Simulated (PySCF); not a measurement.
Isomers of C5H10N2OSi, one GFN2-xTB conformer each. Single-point energies are computed at PBE0/pcSseg-1 (PySCF, gas phase, no added dispersion term), electronic only.

| SMILES | GFN2-xTB relative energy (kJ/mol) |
| --- | --- |
| C[Si](C)(C)c1nnco1 | 200.4 |
| CC(=O)N(C)[SiH2]CC#N | 78.3 |
| N#C[C@@H]1CCN[SiH2]OC1 | 0.0 |
| C[C@@](C=O)(CC#N)[SiH2]N | 204.3 |

Conformers: `[CH3:1][C:2](=[O:3])[N:4]([CH3:5])[SiH2:6][CH2:7][C:8]#[N:9]` with C1–C2–N4–C5 1°, C2–N4–Si6–C7 -67°, N4–Si6–C7–C8 -18°; `[N:1]#[C:2][C@@H:3]1[CH2:4][CH2:5][NH:6][SiH2:7][O:8][CH2:9]1` with C2–C3–C4–C5 -54°, C3–C4–C5–N6 -81°, C4–C5–N6–Si7 75°, C5–N6–Si7–O8 -29°; `[CH3:1][C@@:2]([CH:3]=[O:4])([CH2:5][C:6]#[N:7])[SiH2:8][NH2:9]` with C1–C2–C3–O4 -34°, C1–C2–C5–C6 62°, C1–C2–Si8–N9 59°, C2–Si8–N9–H 179° and 33°.

Q: What does PBE0/pcSseg-1 give for the same structures?

A: 
```
                  SMILES  PBE0/pcSseg-1 E (Eh)  PBE0/pcSseg-1 (kJ/mol)  GFN2-xTB (kJ/mol)  point group
  N#C[C@@H]1CCN[SiH2]OC1            -670.18307                     0.0                0.0           C1
    CC(=O)N(C)[SiH2]CC#N            -670.18275                     0.8               78.3           C1
      C[Si](C)(C)c1nnco1            -670.16440                    49.0              200.4           Cs
C[C@@](C=O)(CC#N)[SiH2]N            -670.15213                    81.2              204.3           C1
```

Both levels put the same isomer lowest; measured from each level's own lowest isomer, the values differ by up to 151.4 kJ/mol (C[Si](C)(C)c1nnco1: 200.4 against 49.0). As drawn, the lowest has an Si–O bond, which the highest lacks; the highest has a C=O bond and an Si–C bond, which the lowest lacks. Neighbours about 10 kJ/mol apart or less (N#C[C@@H]1CCN[SiH2]OC1 and CC(=O)N(C)[SiH2]CC#N) can change places with a better method, another conformer or zero-point energy.

Q: Which frontier levels, dipoles and rotational constants go with these structures?

A: 
```tsv
SMILES	HOMO (eV, PBE0/pcSseg-1)	LUMO (eV)	dipole (D)	A, B, C (MHz)
N#C[C@@H]1CCN[SiH2]OC1	-7.04	0.58	4.64	2077, 1211, 1021
CC(=O)N(C)[SiH2]CC#N	-7.73	0.01	3.08	1735, 1226, 1100
C[Si](C)(C)c1nnco1	-7.85	-0.61	3.52	2340, 928.9, 852.9
C[C@@](C=O)(CC#N)[SiH2]N	-7.66	-1.39	2.47	2040, 1056, 847.2
```

Timing: 4 timed runs behind this (PBE0/pcSseg-1 NMR shielding; inputs of 19 atoms) needed 72 s to 2.1 min of wall time each, on one thread of various AMD EPYC, Arm Neoverse and Intel Xeon processors (where recorded). Some hosts were shared, so the times are rough.
